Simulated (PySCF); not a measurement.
PySCF was given this input:
```python
from pyscf import gto, scf, dft

mol = gto.Mole()
mol.atom = '''
    C    -0.564234    0.088603   -0.223175
    C     0.586430   -0.102227    0.147197
    H    -1.630514    0.300239   -0.275456
    H     1.497337   -0.218495    0.731325
'''
mol.basis = 'cc-pvdz'
mol.charge = 1
mol.spin = 1
mol.verbose = 4
mol.build()

mf = dft.UKS(mol)
mf.xc = 'tpss'
mf.kernel()
mf.analyze()
```

Problem. Give the total energy at the level TPSS/cc-pVDZ (PySCF).

Solution. -76.9350 Eh

Problem. Give the nuclear repulsion energy, which depends only on the geometry.

Solution. 24.3307 Eh

Problem. Estimate the energy of the highest occupied orbital of either spin that TPSS/cc-pVDZ returns for this input.

Solution. -16.06 eV (a beta orbital)

The total and orbital energies belong to the state on which the SCF converged, which isn't shown to be the lowest.
